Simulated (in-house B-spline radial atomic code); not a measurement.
**Ionising U with different functionals**

Computed with an all-electron radial atomic-structure program (B-spline basis): scalar-relativistic (spin-free X2C) Hamiltonian, Fermi nucleus of rms radius 5.8571 fm, spin-polarised at highest spin, spherical fractional occupations for the functionals, and exact exchange of hybrids averaged over the configuration. The ionisation energy is the difference of two self-consistent energies, [Rn] 5f3 6d1 7s2 → [Rn] 5f3 7s2, without Breit or QED terms; ε is the level of the shell that loses the electron (its least bound occupied spin orbital). There is no spin-orbit coupling in this Hamiltonian.

```csv
method,rung,ΔSCF (eV),-ε(6d) (eV)
PBE0,global hybrid,5.68,3.54
B3LYP,global hybrid,5.63,3.27
TPSSh,global hybrid,?,?
BHandHLYP,global hybrid,?,?
r2SCAN0,global hybrid,5.70,3.61
B97-1,global hybrid,5.55,3.25
HSE06,range-separated hybrid,5.70,3.16
wB97X,range-separated hybrid,5.42,5.36
CAM-B3LYP,range-separated hybrid,5.53,4.52
LC-wPBE,range-separated hybrid,5.57,5.76
```

(1) What does TPSSh give?

(2) What does BHandHLYP give?

(3) Among the functionals, which spreads more, the ΔSCF values or the orbital energies?

(4) How do they compare with the NIST value?

## Answers

(1) ΔSCF 5.68 eV, and -ε(6d) = 3.01 eV.

(2) ΔSCF 5.44 eV, and -ε(6d) = 4.17 eV.

(3) The orbital energies: ΔSCF values span about 0.28 eV and the orbital energies 2.75 eV; here energy differences depend much less on the functional than eigenvalues do.

(4) NIST lists 6.194 eV (measured, ground level to ground level). Errors run from -0.77 to -0.49 eV; r2SCAN0 is closest (-0.49 eV), but part of that can be cancellation, since the calculations leave out spin-orbit coupling, Breit-QED terms, multiplet and fine-structure energies.

Time and hardware: 10 timed runs behind this needed 0.56 to 4.5 s of wall time each (median 0.72 s), on one thread (processor not recorded).
